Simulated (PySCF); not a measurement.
**The third ionisation energy along the noble gases**

All values are computed (PySCF 2.14, energy differences of UHF-based or UKS calculations, no spin-orbit coupling). Values in eV. The last column holds reference values (NIST; (s) semi-empirical, (t) theoretical, else measured). Unmarked ones compare directly (S terms, centres of terms, or small fine structure); those marked * lie between the lowest fine-structure levels and include a spin-orbit shift.

| element | configurations | UHF | LDA | PBE0 | r2SCAN | MP2 (valence) | SCS-MP2 (valence) | reference |
| --- | --- | --- | --- | --- | --- | --- | --- | --- |
| Ne (aug-cc-pVQZ with one added diffuse shell each of s, p, d, f, g type, non-relativistic) | [He] 2s2 2p4 → [He] 2s2 2p3 | 61.838 | 63.649 | 63.740 | 63.625 | 63.179 | 63.316 | 63.423 * |
| Ar (aug-cc-pV(Q+d)Z with one added diffuse shell each of s, p, d, f, g type, non-relativistic) | [Ne] 3s2 3p4 → [Ne] 3s2 3p3 | 39.401 | 40.861 | 40.729 | 40.702 | 40.342 | 40.456 | 40.735 ± 0.012 (s) * |
| Kr (aug-cc-pVQZ-PP with one added diffuse shell each of s, p, d, f, g type with ECP10MDF, ECP) | [Ar] 3d10 4s2 4p4 → [Ar] 3d10 4s2 4p3 | 34.334 | 35.729 | 35.474 | 35.577 | 35.177 | 35.276 | 35.838 ± 0.02 * |
| Xe (aug-cc-pVQZ-PP with one added diffuse shell each of s, p, d, f, g type with ECP28MDF, ECP) | [Kr] 4d10 5s2 5p4 → [Kr] 4d10 5s2 5p3 | 29.370 | 30.820 | 30.501 | 30.523 | 30.137 | 30.229 | 31.05 ± 0.04 (s) * |
| Rn (aug-cc-pVQZ-PP with one added diffuse shell each of s, p, d, f, g type with ECP60MDF, ECP) | [Xe] 4f14 5d10 6s2 6p4 → [Xe] 4f14 5d10 6s2 6p3 | 27.526 | 29.039 | 28.673 | 28.604 | 28.274 | 28.362 | 29.4 ± 1 (s) * |

For Rn a determinant mixes LS terms or the coupling is close to jj, so these rows are model values.

"Valence" correlates the outer s and p shells and, in groups 3 to 12 and the f block, the outer d or f shell, open or full, or the next shell where the ion has no valence electron left; the wider scheme adds the next inner shell.
